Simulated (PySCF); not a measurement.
One of the candidates below gave these computed data.

All candidates are C4H8F3NSi2.

| technique | computed result |
| --- | --- |
| Dipole | 2.05 D [PBE0/pcSseg-1] |
| NMR, other nuclei | isotropic shieldings of nuclei other than C and H, by class: 249 (1 N), 330 (2 F), 401 (1 F), 356 (1 Si), 392 (1 Si) ppm [GIAO PBE0/pcSseg-1] |
| 1H NMR | chemical shifts (computed TMS as zero) by class: 5.13 (2 H), 4.87 (2 H), 3.80 (2 H), 1.80 (1 H), 0.45 (1 H) ppm [GIAO PBE0/pcSseg-1] |
| 13C NMR | chemical shifts (computed TMS as zero) by class: 140.7 (1 C), 87.7 (1 C), 79.7 (1 C), 34.3 (1 C) ppm [GIAO PBE0/pcSseg-1] |
| Rotational structure | rotational constants A, B, C: 1.471, 0.474, 0.442 GHz [GFN2-xTB] |

The electronic properties come from PySCF, for the isolated species, density fitting. Levels stand in brackets. Geometry: GFN2-xTB, one conformer, isolated molecule. GFN2-xTB frequencies show an imaginary mode (75i cm⁻¹), so this geometry is no minimum at that level. Each NMR value is the plain mean over a class of atoms that symmetry, rotation or inversion makes alike.

Problem. Which candidate is it?
A. `C#C[SiH2]CN[SiH2]C(F)(F)F`
B. `C#CCN[SiH2]C(F)(F)[SiH2]F`
C. `C[Si@]([SiH3])(C#N)CC(F)(F)F`
D. `C#CCN[SiH2][SiH2]C(F)(F)F`

Solution. B. It is `C#CCN[SiH2]C(F)(F)[SiH2]F`. Numbering: `[CH:1]#[C:2][CH2:3][NH:4][SiH2:5][C:6]([F:7])([F:8])[SiH2:9][F:10]`. Its formula, C4H8F3NSi2, gives 2 degrees of unsaturation: 0 rings and 2 π bonds in the structure found. 4 carbons fall into 4 classes; from least to most shielded: CF2 carbon [C6] (140.7 ppm), alkyne carbon [C2] (87.7 ppm), terminal alkyne carbon [C1] (79.7 ppm), sp3 carbon bound to nitrogen [C3] (34.3 ppm). Hydrogen classes from least to most shielded: 2 H on a fluorine-bound silicon, Si9 (5.13 ppm), 2 H on an SiH2 silicon, Si5 (4.87 ppm), 2 H on an sp3 carbon bound to nitrogen, C3 (3.80 ppm), 1 H on a terminal alkyne carbon, C1 (1.80 ppm), 1 H on a silicon-bound nitrogen, N4 (0.45 ppm). The other shieldings belong to: 249 ppm, silicon-bound nitrogen [N4]; 330 ppm, fluorine of a CF2 group [F7/F8]; 401 ppm, silicon-bound fluorine [F10]; 356 ppm, fluorine-bound silicon [Si9]; 392 ppm, SiH2 silicon [Si5]. The optimised geometry has point group C1 and is an asymmetric top.

The others, at the same levels:
- `C[Si@]([SiH3])(C#N)CC(F)(F)F` fails: its computed 13C shifts are 137.3 (1 C), 126.1 (1 C), 28.4 (1 C), 1.0 (1 C) ppm, 1H shifts are 3.68 (3 H), 2.05 (1 H), 1.98 (1 H), 0.72 (3 H) ppm and rotational constant A is 1.239 GHz (against 1.471 GHz).
- `C#CCN[SiH2][SiH2]C(F)(F)F` fails: its computed 13C shifts are 142.0 (1 C), 87.7 (1 C), 79.6 (1 C), 38.9 (1 C) ppm, 1H shifts are 5.15 (2 H), 4.14 (2 H), 3.70 (2 H), 1.79 (1 H), -0.26 (1 H) ppm and rotational constant A is 2.917 GHz (against 1.471 GHz).
- `C#C[SiH2]CN[SiH2]C(F)(F)F` fails: its computed 13C shifts are 138.6 (1 C), 106.5 (1 C), 84.4 (1 C), 30.5 (1 C) ppm, 1H shifts are 4.88 (2 H), 4.46 (2 H), 2.65 (2 H), 2.01 (1 H), 0.97 (1 H) ppm and rotational constant A is 1.639 GHz (against 1.471 GHz).

Each candidate is one conformer, not necessarily the lowest. The conformers computed, where there is a choice (atom-mapped SMILES and torsion angles):
- `[CH:1]#[C:2][CH2:3][NH:4][SiH2:5][C:6]([F:7])([F:8])[SiH2:9][F:10]`: C2–C3–N4–Si5 -160°, C3–N4–Si5–C6 -174°, N4–Si5–C6–F7 -169°, Si5–C6–Si9–F10 42°
- `[CH3:1][Si@:2]([SiH3:3])([C:4]#[N:5])[CH2:6][C:7]([F:8])([F:9])[F:10]`: C1–Si2–C6–C7 -82°, Si2–C6–C7–F8 175°
- `[CH:1]#[C:2][CH2:3][NH:4][SiH2:5][SiH2:6][C:7]([F:8])([F:9])[F:10]`: C2–C3–N4–Si5 153°, C3–N4–Si5–Si6 -171°, N4–Si5–Si6–C7 -170°, Si5–Si6–C7–F8 61°
- `[CH:1]#[C:2][SiH2:3][CH2:4][NH:5][SiH2:6][C:7]([F:8])([F:9])[F:10]`: C2–Si3–C4–N5 55°, Si3–C4–N5–Si6 144°, C4–N5–Si6–C7 -176°, N5–Si6–C7–F8 76°

Time and hardware: 4 timed runs behind this (PBE0/pcSseg-1 NMR shielding; inputs of 18 atoms) took 84 s to 1.9 min of wall time each, on one thread of Arm Neoverse N1. The hosts were shared, so the times are rough.
